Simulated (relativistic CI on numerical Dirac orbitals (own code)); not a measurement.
## What each ingredient does to the levels of Pu46+

Base calculation: Dirac-Coulomb-Breit CI, separate exchange-only KLI orbitals for each configuration, a model potential for QED, unscaled Slater integrals.

Configuration list (outside the closed core [Ar] 3d10): 4s2 4p6 4d10 4f2, 4s2 4p6 4d9 4f3, 4s2 4p6 4d10 4f 5s, 4s2 4p5 4d10 4f3, 4s2 4p6 4d10 4f 5p, 4s2 4p6 4d10 5s2, 4s 4p6 4d10 4f3, 4s2 4p6 4d10 4f 5d, 4s2 4p6 4d10 5s 5p, 4s2 4p6 4d9 4f2 5s, 4s2 4p6 4d10 5p2, 4s2 4p6 4d10 5s 5d, 4s2 4p6 4d9 4f 5s2, 4s2 4p6 4d10 4f 5f, 4s2 4p6 4d9 4f2 5p, 4p6 4d10 4f4. Levels of other configurations are missing.

The lowest level and the first level of each name with at least 55 % of one term (blank where a level has no safe partner in the second run):

```
                Level  Base (cm⁻¹)  Shift (cm⁻¹)
4s2 4p6 4d10 4f2 3H_4            0             0
4s2 4p6 4d10 4f2 3F_2        37875        -16925
4s2 4p6 4d10 4f2 3H_5       131009       -131009
4s2 4p6 4d10 4f2 3P_0       140305        -41143
4s2 4p6 4d10 4f2 3F_3       153547       -132597
4s2 4p6 4d10 4f2 3P_1       233724       -134562
4s2 4p6 4d10 4f2 3F_4       291596              
4s2 4p6 4d10 4f2 1S_0       462632       -226657
4s2 4p6 4d9 4f3 5G°_2      2423361        -90768
4s2 4p6 4d9 4f3 5D°_0      2512392       -168286
```

At this charge energies of transitions that change n are usually good to better than 1 %, and those within a shell (Δn = 0) to a few per cent.

Task: One thing was changed in a second run, which moved the levels as shown. Which?
A. valence Slater integrals scaled by 0.9
B. non-relativistic limit
C. Breit term removed
D. QED terms removed
E. configuration mixing switched off

Result: B. Non-relativistic limit. Without relativity the fine structure collapses and s electrons lose their extra binding.

LS names give the leading component of a level, which can be under half, so a name can repeat, a term be missing and a line seem to break the LS rules.

Cost: of two timed runs behind this, the shorter took 1.8 s of wall time and the longer 2.4 s, on one thread (processor not recorded).
